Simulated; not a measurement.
Values are calculated unless marked as measured or tabulated.
All-electron atom: Ar in [Ar]. Level of theory: scalar-relativistic Kohn-Sham, B86b exchange with PBE correlation, spin-polarised, spherical densities, finite nucleus; Fermi nuclear charge, rms radius 3.4274 fm (a radial shooting solver on a logarithmic mesh with Libxc functionals).

Normalised radial functions P(r) = r R(r), r in bohr:

r	3p
0.004541	0.0011
0.005772	0.0018
0.007338	0.0029
0.009403	0.0046
0.01195	0.0072
0.0152	0.0112
0.01947	0.0176
0.02476	0.0270
0.03147	0.0411
0.04033	0.0622
0.05127	0.0911
0.0657	0.1317
0.08352	0.1821
0.1062	0.2420
0.1361	0.3074
0.173	0.3617
0.2199	0.3877
0.2818	0.3589
0.3582	0.2547
0.4554	0.0670
0.5835	-0.1964
0.7418	-0.4701
0.943	-0.6970
1.208	-0.8136
1.536	-0.7833
1.953	-0.6410
2.503	-0.4424
3.181	-0.2621
4.044	-0.1296
5.183	-0.0495

3p: eigenvalue -10.292 eV, 1 radial node at r = 0.487 bohr, <r> = 1.66 bohr, 90 % of the charge inside 2.64 bohr.

Timing: the calculation behind this took 0.18 s (wall time) on one thread (processor not recorded).
